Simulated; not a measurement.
## Molecular dynamics of HPb$_{27}$S

input.yaml

```yaml
accuracy: low
crystal:
  lattice:
    - [10.500536, 0.0, 0.0]
    - [0.0, 10.500536, 0.0]
    - [0.0, 0.0, 17.95]
  atoms:
    - { symbol: Pb, position: [0.0, 0.0, 0.0557103] }
    - { symbol: Pb, position: [0.3333333, 0.0, 0.0557103] }
    - { symbol: Pb, position: [0.6666667, 0.0, 0.0557103] }
    - { symbol: Pb, position: [0.0, 0.3333333, 0.0557103] }
    - { symbol: Pb, position: [0.3333333, 0.3333333, 0.0557103] }
    - { symbol: Pb, position: [0.6666667, 0.3333333, 0.0557103] }
    - { symbol: Pb, position: [0.0, 0.6666667, 0.0557103] }
    - { symbol: Pb, position: [0.3333333, 0.6666667, 0.0557103] }
    - { symbol: Pb, position: [0.6666667, 0.6666667, 0.0557103] }
    - { symbol: Pb, position: [0.1666667, 0.1666667, 0.1935933] }
    - { symbol: Pb, position: [0.5, 0.1666667, 0.1935933] }
    - { symbol: Pb, position: [0.8333333, 0.1666667, 0.1935933] }
    - { symbol: Pb, position: [0.1666667, 0.5, 0.1935933] }
    - { symbol: Pb, position: [0.5, 0.5, 0.1935933] }
    - { symbol: Pb, position: [0.8333333, 0.5, 0.1935933] }
    - { symbol: Pb, position: [0.1666667, 0.8333333, 0.1935933] }
    - { symbol: Pb, position: [0.5, 0.8333333, 0.1935933] }
    - { symbol: Pb, position: [0.8333333, 0.8333333, 0.1935933] }
    - { symbol: Pb, position: [0.0, 0.0, 0.3314763] }
    - { symbol: Pb, position: [0.3333333, 0.0, 0.3314763] }
    - { symbol: Pb, position: [0.6666667, 0.0, 0.3314763] }
    - { symbol: Pb, position: [0.0, 0.3333333, 0.3314763] }
    - { symbol: Pb, position: [0.3333333, 0.3333333, 0.3314763] }
    - { symbol: Pb, position: [0.6666667, 0.3333333, 0.3314763] }
    - { symbol: Pb, position: [0.0, 0.6666667, 0.3314763] }
    - { symbol: Pb, position: [0.3333333, 0.6666667, 0.3314763] }
    - { symbol: Pb, position: [0.6666667, 0.6666667, 0.3314763] }
    - { symbol: S, position: [0.5138481, 0.0009674, 0.5749613] }
    - { symbol: H, position: [0.5976313, -0.0171035, 0.6306716] }
basis:
  ecutwfc: 420.0
kpoints:
  mp_grid: { grid: [1, 1, 1] }
hamiltonian:
  xc: pbe
scf:
  occupations: { method: fermi_dirac, width: 0.1 }
  lower_state_search: "off"
  max_iter: 82
md:
  timestep: 0.5
  n_steps: 200
  ensemble: nve
  initial_velocities: zero
  seed: 916668
  initial_site_velocities:
    - { site: 27, velocity: [0.0, 0.0, -0.021607] }
    - { site: 28, velocity: [0.0, 0.0, -0.021607] }
  constraints: [{ sites: [0, 1, 2, 3, 4, 5, 6, 7, 8] }]
```

Launched with:

```bash
$ dft run input.yaml --threads 4 --pin off --max-ram 10240MiB --backend cpu --events-out ev --progress --plain --runs-dir out
```

It starts from an unrelaxed structure (largest force component 0.79 eV/Å).

Output, in part (step lines):

```
md step     0: t =     0.00 fs  T =   309.5 K  F+E_penalty+E_count = -322379.48700477 eV  E_kin = 0.800029 eV  conserved = -322378.68697604 eV  (18 SCF iters)
md step     1: t =     0.50 fs  T =   310.7 K  F+E_penalty+E_count = -322379.49014859 eV  E_kin = 0.803172 eV  conserved = -322378.68697679 eV  (7 SCF iters)
md step     2: t =     1.00 fs  T =   312.0 K  F+E_penalty+E_count = -322379.49351195 eV  E_kin = 0.806533 eV  conserved = -322378.68697895 eV  (7 SCF iters)
md step     3: t =     1.50 fs  T =   313.4 K  F+E_penalty+E_count = -322379.49705841 eV  E_kin = 0.810076 eV  conserved = -322378.68698203 eV  (7 SCF iters)
md step     4: t =     2.00 fs  T =   314.8 K  F+E_penalty+E_count = -322379.50073700 eV  E_kin = 0.813752 eV  conserved = -322378.68698519 eV  (7 SCF iters)
md step     5: t =     2.50 fs  T =   316.2 K  F+E_penalty+E_count = -322379.50449545 eV  E_kin = 0.817508 eV  conserved = -322378.68698775 eV  (2 SCF iters)
md step     6: t =     3.00 fs  T =   317.7 K  F+E_penalty+E_count = -322379.50829341 eV  E_kin = 0.821304 eV  conserved = -322378.68698911 eV  (2 SCF iters)
md step     7: t =     3.50 fs  T =   319.2 K  F+E_penalty+E_count = -322379.51211222 eV  E_kin = 0.825123 eV  conserved = -322378.68698878 eV  (3 SCF iters)
[... lines left out ...]
md step   200: t =   100.00 fs  T =   830.5 K  F+E_penalty+E_count = -322380.83385989 eV  E_kin = 2.146887 eV  conserved = -322378.68697260 eV  (7 SCF iters)
```

The steps, from the saved trajectory:

```csv
time (fs),T (K),potential energy less start (eV),conserved less start (meV/atom)
0,309,0.000,0.00
3,318,-0.021,0.00
6,327,-0.045,0.00
9,339,-0.076,0.00
12,353,-0.111,0.00
15,369,-0.154,0.00
18,387,-0.201,0.00
21,409,-0.256,0.00
24,433,-0.319,0.00
27,460,-0.390,0.00
30,490,-0.467,0.00
33,523,-0.551,0.00
36,559,-0.644,0.00
39,596,-0.742,0.00
42,635,-0.842,0.00
45,675,-0.944,0.00
48,715,-1.049,0.00
51,755,-1.151,0.00
54,793,-1.250,0.00
57,829,-1.343,0.00
60,864,-1.434,0.00
63,899,-1.525,0.00
66,937,-1.623,0.00
69,983,-1.741,0.00
72,1037,-1.880,0.00
75,1097,-2.035,0.00
78,1151,-2.177,-0.01
81,1185,-2.265,-0.01
84,1190,-2.277,-0.01
87,1166,-2.215,-0.01
90,1113,-2.077,-0.01
93,1034,-1.874,-0.01
96,943,-1.638,0.00
99,856,-1.412,0.00
```

All steps were run. The conserved energy stayed within 0.0089 meV per atom of its start (net change 0.0001 meV per atom), so the integration is sound. A run of 0.1 ps of so small a system gives no equilibrium averages. Limits of this set-up: coarse k mesh, slab without dipole correction, odd electron count without spin, a typed lattice constant that wasn't relaxed here, low accuracy level.

Mean squared displacements from the first frame to the last: Pb 0.01 Å², S 8.15 Å², H 12.34 Å².

Last frame:

```xyz
29
Lattice="10.5005 0.0000 0.0000 0.0000 10.5005 0.0000 0.0000 0.0000 17.9500" Properties=species:S:1:pos:R:3
Pb 0.000 0.000 1.000
Pb 3.500 0.000 1.000
Pb 7.000 0.000 1.000
Pb 0.000 3.500 1.000
Pb 3.500 3.500 1.000
Pb 7.000 3.500 1.000
Pb 0.000 7.000 1.000
Pb 3.500 7.000 1.000
Pb 7.000 7.000 1.000
Pb 1.749 1.752 3.459
Pb 5.245 1.758 3.465
Pb 8.758 1.759 3.450
Pb 1.757 5.250 3.466
Pb 5.250 5.250 3.470
Pb 8.741 5.251 3.470
Pb 1.748 8.749 3.459
Pb 5.248 8.743 3.465
Pb 8.759 8.740 3.449
Pb 0.001 0.000 5.790
Pb 3.494 -0.001 5.825
Pb 7.009 0.003 5.846
Pb -0.002 3.498 5.779
Pb 3.501 3.502 5.784
Pb 7.002 3.507 5.789
Pb -0.002 7.003 5.779
Pb 3.500 6.998 5.785
Pb 7.002 6.994 5.787
S 5.427 0.020 7.466
H 4.731 -0.910 8.251
```

Run time: 16 min on 4 threads of Intel(R) Xeon(R) Platinum 8488C (Sapphire Rapids), with other jobs on the host, peak memory 1.9 GiB.
